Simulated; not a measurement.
Species: Fr3+. Configuration: [Xe] 4f14 5d10 6p(up 2.5, down 2.5) 6s(up 0.75, down 0.25) (fractional occupations, a model configuration).

Calculated with a radial shooting solver on a logarithmic mesh with Libxc functionals: scalar-relativistic Kohn-Sham, PBEsol, spin-polarised, spherical densities, point nucleus.

Energy parts (eV):
part                       energy
total                  -659866.19
kinetic                 760307.31
electron-nucleus      -1655852.29
Hartree                 247128.04
exchange-correlation    -11449.26

Orbitals (lengths in bohr, moments of r in powers of bohr; r(90%) holds 90 % of the orbital's charge):
| orbital | occ. | eigenvalue (eV) | r(90%) | <r^2> | <r^4> | <r> |
|---|---|---|---|---|---|---|
| 1s up | 1 | -101417.0 | 0.0272 | 0.0003052 | 2.618e-07 | 0.01479 |
| 1s down | 1 | -101417.0 | 0.0272 | 0.0003052 | 2.618e-07 | 0.01479 |
| 2s up | 1 | -18577.76 | 0.0969 | 0.004596 | 0.00003684 | 0.06219 |
| 2s down | 1 | -18577.74 | 0.0969 | 0.004596 | 0.00003684 | 0.06219 |
| 2p up | 3 | -15703.10 | 0.0935 | 0.004006 | 0.00003196 | 0.05720 |
| 2p down | 3 | -15703.08 | 0.0935 | 0.004006 | 0.00003196 | 0.05720 |
| 3s up | 1 | -4605.040 | 0.236 | 0.02947 | 0.001309 | 0.1605 |
| 3s down | 1 | -4605.023 | 0.236 | 0.02947 | 0.001309 | 0.1605 |
| 3p up | 3 | -3795.310 | 0.245 | 0.03104 | 0.001507 | 0.1635 |
| 3p down | 3 | -3795.293 | 0.245 | 0.03104 | 0.001507 | 0.1635 |
| 3d up | 5 | -3033.638 | 0.230 | 0.02576 | 0.001158 | 0.1484 |
| 3d down | 5 | -3033.622 | 0.230 | 0.02576 | 0.001158 | 0.1484 |
| 4s up | 1 | -1136.494 | 0.501 | 0.1383 | 0.02744 | 0.3502 |
| 4s down | 1 | -1136.468 | 0.501 | 0.1383 | 0.02744 | 0.3502 |
| 4p up | 3 | -871.5675 | 0.542 | 0.1598 | 0.03742 | 0.3752 |
| 4p down | 3 | -871.5391 | 0.542 | 0.1598 | 0.03742 | 0.3752 |
| 4d up | 5 | -585.1704 | 0.581 | 0.1765 | 0.04840 | 0.3914 |
| 4d down | 5 | -585.1384 | 0.580 | 0.1765 | 0.04839 | 0.3914 |
| 4f up | 7 | -274.2060 | 0.622 | 0.1863 | 0.06416 | 0.3971 |
| 4f down | 7 | -274.1724 | 0.622 | 0.1863 | 0.06414 | 0.3971 |
| 5s up | 1 | -251.5580 | 1.06 | 0.6275 | 0.5567 | 0.7491 |
| 5s down | 1 | -251.4973 | 1.06 | 0.6273 | 0.5562 | 0.7490 |
| 5p up | 3 | -173.1853 | 1.21 | 0.8049 | 0.9369 | 0.8465 |
| 5p down | 3 | -173.1061 | 1.21 | 0.8042 | 0.9346 | 0.8462 |
| 5d up | 5 | -87.0324 | 1.51 | 1.204 | 2.249 | 1.028 |
| 5d down | 5 | -86.8681 | 1.51 | 1.201 | 2.236 | 1.027 |
| 6s up | 0.75 | -55.9655 | 2.41 | 3.208 | 14.65 | 1.697 |
| 6s down | 0.25 | -55.5448 | 2.41 | 3.217 | 14.76 | 1.699 |
| 6p up | 2.5 | -37.8402 | 2.93 | 4.699 | 31.91 | 2.051 |
| 6p down | 2.5 | -37.4917 | 2.94 | 4.734 | 32.43 | 2.058 |

The highest occupied level is 6p down at -37.492 eV. Spin moment in Bohr magnetons: 0.5. The density falls to 0.001 e/bohr^3 at r = 3.79 bohr.

Timing: the calculation behind this took 0.27 s of wall time on one thread (processor not recorded).
